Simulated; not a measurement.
Np, configuration [Rn] 5f4 6d1 7s2 (the NIST ground configuration). All-electron calculation, Dirac Kohn-Sham, XLYP, spin-unpolarised, spherical densities, point nucleus; open shells fill j = l - 1/2 first. Program: a radial shooting solver on a logarithmic mesh with Libxc functionals.

Spin-orbit splittings of the eigenvalues, e(l+1/2) - e(l-1/2), with zeta = 2 splitting/(2l+1) and mean radii in bohr:

| shell | occ. | splitting (eV) | zeta (eV) | <r> j=l-1/2 | <r> j=l+1/2 |
|---|---|---|---|---|---|
| 2p | 6 | 4044 | 2696 | 0.04493 | 0.05530 |
| 3p | 6 | 934.4 | 622.9 | 0.1359 | 0.1545 |
| 3d | 10 | 188.3 | 75.32 | 0.1332 | 0.1387 |
| 4p | 6 | 245.0 | 163.3 | 0.3125 | 0.3494 |
| 4d | 10 | 44.86 | 17.94 | 0.3456 | 0.3566 |
| 4f | 14 | 11.80 | 3.371 | 0.3449 | 0.3503 |
| 5p | 6 | 58.78 | 39.19 | 0.6789 | 0.7583 |
| 5d | 10 | 8.731 | 3.493 | 0.8470 | 0.8750 |
| 5f | 4 | 0.9491 | 0.2712 | 1.407 | 1.461 |
| 6p | 6 | 9.544 | 6.362 | 1.613 | 1.861 |
| 6d | 1 | 0.4953 | 0.1981 | 3.177 | 3.441 |
| 7p | 0 | 0.5355 | 0.3570 | 5.549 | 6.662 |

Time and hardware: the run behind this took 0.37 s (wall time) on one thread (processor not recorded).
